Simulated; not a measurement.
Pb, configuration [Hg] 6p1 6d1 (not the ground configuration). All-electron calculation, Dirac Kohn-Sham, BLYP, spin-unpolarised, spherical densities, finite nucleus; open shells fill j = l - 1/2 first; Fermi nuclear charge, rms radius 5.5012 fm. Program: a radial shooting solver on a logarithmic mesh with Libxc functionals.

X-ray form factor f0, the Fourier transform of the density (f0(0) = 82):

| sin(theta)/lambda (1/angstrom) | f0 (electrons) |
|---|---|
| 0.05 | 80.170 |
| 0.1 | 77.277 |
| 0.15 | 73.609 |
| 0.2 | 69.580 |
| 0.25 | 65.554 |
| 0.3 | 61.707 |
| 0.4 | 54.791 |
| 0.5 | 48.954 |
| 0.6 | 44.060 |
| 0.8 | 36.299 |
| 1 | 30.232 |
| 1.25 | 24.307 |
| 1.5 | 20.063 |
| 2 | 15.332 |

Time and hardware: the calculation behind this took 0.26 s (wall time) on one thread (processor not recorded).
